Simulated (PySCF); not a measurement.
C₅H₉GeN.
Geometry (GFN2-xTB, Å), atoms numbered from 1 in this order:
```
atom  x, y, z in Å
C1     2.538    0.297    0.620
Ge2    1.385   -0.512   -0.755
N3    -0.387   -0.198   -0.346
C4    -1.178   -0.969    0.462
C5    -2.391   -0.367    0.617
C6    -2.351    0.834   -0.124
C7    -1.114    0.906   -0.694
H8     2.368    1.370    0.669
H9     3.588    0.124    0.404
H10    2.313   -0.128    1.596
H11    1.576    0.088   -2.120
H12    1.505   -2.008   -0.825
H13   -0.808   -1.897    0.858
H14   -3.222   -0.736    1.186
H15   -3.145    1.548   -0.223
H16   -0.687    1.657   -1.335
```

PySCF, density fitting, gas phase, GFN2-xTB geometry. The standard run uses grid level 2 after a coarse-grid start, the def2-universal JK fitting basis (with tight functions added where the orbital basis needs them), an energy threshold of 1e-9 Eh and DIIS. The changed runs have no coarse-grid stage.

Task: Standard PBE0/def2-SVPD: E = -2326.713550 Eh, HOMO -6.034 eV, LUMO 0.402 eV, dipole 2.456 D, 11 cycles (coarse-grid cycles included). What changes at PBE0/def2-SVPD with: energy threshold 1e-06 Eh?

Result: E = -2326.713550 Eh (0.000 mEh), HOMO -6.033 eV (+0.001), LUMO 0.402 eV (0.000), dipole 2.456 D (0.000), 8 SCF cycles. The result matches the standard run within 0.02 mEh and 0.003 eV; such settings steer the iterations and don't enter the energy expression.

The cycles:
```
cycle   1  E = -2326.6417349306  dE =  4.317e-01  |g| = 5.879e-01  |ddm| = 7.563e+00
cycle   2  E = -2326.5959887428  dE =  4.575e-02  |g| = 7.448e-01  |ddm| = 2.232e+00
cycle   3  E = -2326.7112541372  dE = -1.153e-01  |g| = 9.451e-02  |ddm| = 1.237e+00
cycle   4  E = -2326.7130282721  dE = -1.774e-03  |g| = 4.708e-02  |ddm| = 2.519e-01
cycle   5  E = -2326.7135351743  dE = -5.069e-04  |g| = 8.192e-03  |ddm| = 8.069e-02
cycle   6  E = -2326.7135475550  dE = -1.238e-05  |g| = 3.093e-03  |ddm| = 1.960e-02
cycle   7  E = -2326.7135496953  dE = -2.140e-06  |g| = 3.029e-04  |ddm| = 4.619e-03
cycle   8  E = -2326.7135497158  dE = -2.050e-08  |g| = 9.648e-05  |ddm| = 9.639e-04
```

Of two timed runs behind this (TDDFT PBE0/def2-SVPD; inputs of 16 atoms), the shorter took 40 s of wall time and the longer 50 s, on one thread of Arm Neoverse V1. The hosts were shared with other jobs, which can slow a run.
